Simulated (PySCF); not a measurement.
**Diatomics of At with the halogens**

PBE with triple-zeta basis sets in PySCF, for the lowest determinant that a PBE0 search found; no spin–orbit coupling. De refers to high-spin ground-configuration atoms. A positive dipole means M(−)At(+).

```csv
M,basis,state (unpaired electrons),Re (Å),ωe (cm⁻¹),De (eV),μ (D)
F,def2-TZVPP,singlet (closed shell),2.031,553,3.30,2.46
Cl,def2-TZVPP,singlet (closed shell),2.435,346,2.58,1.75
Br,x2c-TZVPPall,singlet (closed shell),2.580,234,2.36,1.25
I,def2-TZVPP,singlet (closed shell),2.778,183,2.13,0.63
At,def2-TZVPP,singlet (closed shell),2.866,154,2.04,n/a
```

The shortest bond is that of AtF (2.031 Å), the longest that of At2 (2.866 Å).

The rows differ in basis set, which adds steps of its own.

Down a group the atoms grow and get heavier, so bonds lengthen and wavenumbers fall; this series shows no clear exception.

These are scalar-relativistic numbers at best; spin–orbit coupling would shift them, the dissociation energy most.
